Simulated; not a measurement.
Values are calculated unless marked as measured or tabulated.
Question: Isoelectronic series with 47 electrons, all held in the configuration [Kr] 4d10 5s1, which need not be the ground one along the series. Level of theory: Dirac Kohn-Sham, PBEsol, spin-unpolarised, spherical densities, finite nucleus; Fermi nuclear charge, rms radius of each element as measured or else 0.836 A^(1/3) + 0.57 fm (a radial shooting solver on a logarithmic mesh with Libxc functionals). Total energies (hartree) and mean radii <r> (bohr):

| ion | E (hartree) | 5s1/2 | 4d5/2 | 4d3/2 |
|---|---|---|---|---|
| Ag | -5314.59831 | 3.134 | 1.430 | 1.403 |
| Sn3+ | -6174.18104 | 2.112 | 1.087 | 1.074 |
| I6+ | -7107.53068 | 1.694 | 0.9060 | 0.8959 |
| Ba9+ | -8115.5829 | 1.436 | 0.7853 | 0.7765 |
| Pr12+ | -9199.6194 | 1.254 | 0.6964 | 0.6883 |
| Sm15+ | -10361.1200 | 1.117 | 0.6273 | 0.6196 |
| Tb18+ | -11601.8955 | 1.008 | 0.5716 | 0.5641 |
| Er21+ | -12923.7774 | 0.9195 | 0.5255 | 0.5181 |
| Lu24+ | -14329.0424 | 0.8452 | 0.4866 | 0.4793 |
| W27+ | -15820.2175 | 0.7818 | 0.4532 | 0.4460 |
| Ir30+ | -17399.9741 | 0.7270 | 0.4243 | 0.4170 |
| Hg33+ | -19071.4065 | 0.6791 | 0.3989 | 0.3916 |
| Bi36+ | -20838.0316 | 0.6366 | 0.3765 | 0.3690 |
| Rn39+ | -22703.4960 | 0.5987 | 0.3564 | 0.3489 |
| Ac42+ | -24673.0051 | 0.5646 | 0.3384 | 0.3308 |
| U45+ | -26750.3906 | 0.5336 | 0.3222 | 0.3144 |
| Am48+ | -28942.6814 | 0.5054 | 0.3074 | 0.2995 |

Estimate the row of Cf51+.

Answer: E (hartree) -31256.9309; 5s1/2 0.4795; 4d5/2 0.2939; 4d3/2 0.2859.

Cost: 18 timed runs behind this needed 0.1 to 0.12 s of wall time each (median 0.11 s), on one thread (processor not recorded).
